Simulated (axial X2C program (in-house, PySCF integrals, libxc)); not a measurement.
**NhO at several levels of theory in the non-relativistic limit (speed of light times 100)**

Calculated with an axial X2C code built on PySCF integrals. The Hamiltonian is the X2C one with the speed of light multiplied by 100, which is the non-relativistic limit. Basis: Nh dyall-v2z [11s10p9d5f], O dyall-v2z [5s5p1d] (cores contracted in-house); Gaussian nuclei, density fitting, unrestricted open shells. Masses: Nh 286 u (mass number), O 15.995 u.

State, non-rel.: M_S = 1/2, Λ = 0 (beyond evenly filled blocks: σα); electrons by block: σα: 21, σβ: 20, π+α: 12, π+β: 12, π-α: 12, π-β: 12, δ+α: 6, δ+β: 6, δ-α: 6, δ-β: 6, φ+α: 2, φ+β: 2, φ-α: 2, φ-β: 2. Fragments: Nh + O.

```
Hamiltonian   level  Re (Å)  ωe (cm⁻¹)  Be (cm⁻¹)  αe (cm⁻¹)  De (eV)  D0 (eV)  k (mdyn/Å)  μ (D)
   non-rel.    PBE0   2.179      494.8     0.2343    0.00185     3.03     3.00        2.19  -5.04
   non-rel.      HF   2.257      466.8     0.2185    0.00154     1.05     1.02        1.94  -4.75
   non-rel.     MP2   2.225      472.1     0.2247    0.00157     2.60     2.57        1.99    n/a
   non-rel.  r2SCAN   2.169      512.3     0.2365    0.00188     3.34     3.31        2.34  -4.98
   non-rel.   PBE50   2.192      492.1     0.2315    0.00164     2.58     2.55        2.16  -4.89
```

Correlated methods: 19 electrons correlated (number of frozen shells: Nh 6 s, 5 p, 3 d, 2 f; O 1 s), 129 virtual spin orbitals or spinors in MP2.

Dipoles are positive if O is the positive end.

Occupations by symmetry block were frozen at the best pattern of an incomplete PBE0 search. Dissociation energies refer to the lowest single-determinant-based atoms at the same level and basis. Other states lie close and PBE0, whose exact exchange favours high spin, may order them wrongly; the determinant shown need not be the ground state. The nearest other spin-free determinant of the search, M_S = 1/2, Λ = 1, lies 0.21 eV up at the distance of the search.

Rough cost a point (non-rel.) on 1 thread(s) of a shared host, integrals apart: PBE0 0.5 s, HF 0.27 s, r2SCAN 0.5 s, PBE50 0.5 s.

The whole task took 56 s on 1 thread of Intel(R) Xeon(R) Processor @ 2.30GHz (shared host).
